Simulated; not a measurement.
Kinetic energies: the exact non-interacting value of the Kohn-Sham orbitals and orbital-free approximations, as 100 (|E| - |E exact|)/|E exact|, negative where the magnitude is too small. Species: Cs [Xe] 6s1; Si2+ [Ne] 3s2. All-electron calculation, non-relativistic Kohn-Sham, r2SCAN, spin-polarised, spherical densities, point nucleus; meta-GGA in the generalised Kohn-Sham scheme. Program: a radial shooting solver on a logarithmic mesh with Libxc functionals. Every spin shell is full or empty, so the densities are truly spherical. Functionals are evaluated on that one density, not self-consistently.

[
 {"functional": "exact (hartree)", "Cs": "7554.02", "Si2+": "288.053"},
 {"functional": "Thomas-Fermi", "Cs": "-5.16", "Si2+": "-7.52"},
 {"functional": "von Weizsacker", "Cs": "-59.70", "Si2+": "-36.40"},
 {"functional": "TF + vW", "Cs": "+35.14", "Si2+": "+56.08"},
 {"functional": "TF + vW/5", "Cs": "+2.90", "Si2+": "+5.20"},
 {"functional": "LC94", "Cs": "+0.06", "Si2+": "+0.20"},
 {"functional": "revAPBEK", "Cs": "+0.27", "Si2+": "+0.73"},
 {"functional": "Perdew 92", "Cs": "-0.67", "Si2+": "-0.44"},
 {"functional": "Thakkar", "Cs": "-0.62", "Si2+": "+0.04"},
 {"functional": "Pearson", "Cs": "-0.90", "Si2+": "-1.70"},
 {"functional": "LKT", "Cs": "+18.50", "Si2+": "+32.52"},
 {"functional": "PG1", "Cs": "+14.51", "Si2+": "+26.48"},
 {"functional": "DePristo-Kress", "Cs": "-0.12", "Si2+": "+0.06"},
 {"functional": "Ernzerhof", "Cs": "-0.42", "Si2+": "+0.24"}
]

Of two timed runs behind this, the shorter took 0.12 s of wall time and the longer 0.3 s, on one thread (processor not recorded).
